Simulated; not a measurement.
Reactions of `C#[C][SnH2][CH3]`.

Computed with an electronic-structure code on PBE0-D4/def2-TZVP structures; ΔE is electronic, products minus reactants. CBS: MP2 limit from def2 TZ/QZ plus the TZ coupled-cluster correction, frozen cores. This one scheme is used for every species. Functionals use def2-TZVPP. B3LYP here is the variant with VWN-RPA as its local correlation; programs differ in this. Elements past krypton have def2 core potentials. For Br, Ge, Sn outer-core shells are correlated without core-valence functions, which leaves a few kJ/mol of doubt a bond. Scalar relativity is left out up to krypton. One conformer a species, not always the lowest.

| reaction | CCSD(T)/CBS(def2) (kcal/mol) |
| --- | --- |
| `C#[C][SnH2][CH3]` + `FC1C=N1` → `CC1(F)C=N1` + `C#[C][SnH3]` | ? |
| `C#[C][SnH2][CH3]` + `C=CN[SiH2]Cl` → `C=CN(C)[SiH2]Cl` + `C#[C][SnH3]` | ? |
| `C#[C][SnH2][CH3]` + `[CH3][GeH2][F]` → `C#[C][GeH]([CH3])[F]` + `[CH3][SnH3]` | 0.2 |
| `C#[C][SnH2][CH3]` + `ClCC(Cl)CCl` → `C#[C][SnH2][Cl]` + `CCC(Cl)CCl` | -31.2 |
| `C#[C][SnH2][CH3]` + `CSC(C)C` → `C#[C][SnH]([CH3])[CH3]` + `CC(C)S` | -10.1 |
| `C#[C][SnH2][CH3]` + `N=C=O` → `[CH3][SnH2][N]=C=O` + `C#C` | -8.6 |
| `C#[C][SnH2][CH3]` + `[BH2][AlH2]` → `C#[C][SnH3]` + `C[BH][AlH2]` | ? |
| `C#[C][SnH2][CH3]` + `F[Si]Br` → `C#[C][SnH2][F]` + `C[Si]Br` | 26.0 |
| `C#[C][SnH2][CH3]` + `COC(=N)Cl` → `C#[C][SnH]([CH3])[Cl]` + `COC=N` | -41.6 |
| `C#[C][SnH2][CH3]` + `BCN[SiH3]` → `B[CH2][SnH2][CH3]` + `C#CN[SiH3]` | -7.2 |

(1) Fill in the missing values. (Estimate.)

Largest T1 diagnostic: 0.018, for `N=C=O`.

Answers

(1) The calculation gave: `C#[C][SnH2][CH3]` + `FC1C=N1` → `CC1(F)C=N1` + `C#[C][SnH3]`: +2.8 kcal/mol; `C#[C][SnH2][CH3]` + `C=CN[SiH2]Cl` → `C=CN(C)[SiH2]Cl` + `C#[C][SnH3]`: +13.4 kcal/mol; `C#[C][SnH2][CH3]` + `[BH2][AlH2]` → `C#[C][SnH3]` + `C[BH][AlH2]`: -2.2 kcal/mol.

Wall-clock times of runs on species here (3 to 15 atoms): PBE0-D4/def2-TZVPP single point (29 runs), 0.4 to 19 s each on 2 to 4 threads, plus one NVIDIA H100 GPU for 3 of the runs; PBE0-D4/def2-TZVP vibrational analysis (25 runs), 6 s to 4.4 min each on 2 to 4 threads, plus one NVIDIA H100 GPU for 3 of the runs. They ran on various AMD EPYC, Arm Neoverse and Intel Xeon processors (where recorded). Some hosts and some GPUs were shared, and the program was a development build.
